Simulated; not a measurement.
Results of a calculation; reference values are marked as such.
Question: Ionisation of the fermium ion Fm+, [Rn] 5f12 7s1, to Fm2+, [Rn] 5f12, under several functionals. Scalar-relativistic Kohn-Sham, spin-polarised, spherical densities, point nucleus; open shells are filled with parallel spins first (spin-orbit coupling, left out, can overturn this in heavy ions); a radial shooting solver on a logarithmic mesh with Libxc functionals. The NIST Atomic Spectra Database gives 12.4 eV (semi-empirical). Rank these functionals by the error of their Delta-SCF ionisation energy: BP86; PW91; OLYP; PBEsol; SOGGA; XLYP; BLYP.

Answer: From best to worst: OLYP 12.549 eV (+0.149); SOGGA 12.722 eV (+0.322); PBEsol 12.816 eV (+0.416); PW91 12.922 eV (+0.522); BP86 12.928 eV (+0.528); BLYP 12.946 eV (+0.546); XLYP 12.997 eV (+0.597). Open shells are spherical and high-spin; term and fine-structure splittings are not resolved. Spin-orbit splitting is averaged out at the scalar-relativistic level.

Time and hardware: 14 timed runs behind this needed 0.4 to 0.45 s of wall time each (median 0.43 s), on one thread (processor not recorded).
